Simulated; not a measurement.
All-electron atom: Te IV in [Kr] 4d10 5s2 5p1.

Calculated with a radial shooting solver on a logarithmic mesh with Libxc functionals: scalar-relativistic Kohn-Sham, LDA (Slater exchange, Perdew-Wang correlation), spin-polarised, spherical densities, finite nucleus; open shells are filled with parallel spins first (spin-orbit coupling, left out, can overturn this in heavy ions); Fermi nuclear charge, rms radius 4.7423 fm.

Energy parts (Ry):
total: -13573.23305
kinetic: 14217.08506
electron-nucleus: -32733.62910
Hartree: 5281.14532
exchange-correlation: -337.83433

Orbitals (lengths in bohr, moments of r in powers of bohr; r(max) is where P^2 peaks):
| orbital | occ. | eigenvalue (Ry) | r(max) |
|---|---|---|---|
| 1s up | 1 | -2324.225 | 0.01796 |
| 1s down | 1 | -2324.221 | 0.01796 |
| 2s up | 1 | -358.4442 | 0.1015 |
| 2s down | 1 | -358.4426 | 0.1015 |
| 2p up | 3 | -322.2144 | 0.08124 |
| 2p down | 3 | -322.2119 | 0.08124 |
| 3s up | 1 | -73.13156 | 0.2930 |
| 3s down | 1 | -73.12877 | 0.2930 |
| 3p up | 3 | -61.35032 | 0.2865 |
| 3p down | 3 | -61.34728 | 0.2865 |
| 3d up | 5 | -43.47756 | 0.2376 |
| 3d down | 5 | -43.47472 | 0.2376 |
| 4s up | 1 | -14.33238 | 0.7005 |
| 4s down | 1 | -14.32624 | 0.7005 |
| 4p up | 3 | -10.67066 | 0.7372 |
| 4p down | 3 | -10.66363 | 0.7373 |
| 4d up | 5 | -5.33126 | 0.8098 |
| 4d down | 5 | -5.31891 | 0.8096 |
| 5s up | 1 | -3.19808 | 1.727 |
| 5s down | 1 | -3.13692 | 1.719 |
| 5p up | 1 | -2.37986 | 1.980 |
| 5p down | 0 | -2.31498 | 1.974 |

The highest occupied level is 5p up at -32.380 eV. The electron density at the nucleus is 2.34e+05 e/bohr^3 (large components only). Summed over all electrons, <r^2> = 32.69 bohr^2, which gives a Langevin (diamagnetic) susceptibility term of -25.9 x 10^-6 cm^3/mol. Spin moment in Bohr magnetons: 1.

Cost: the calculation behind this took 0.26 s on one thread (processor not recorded).
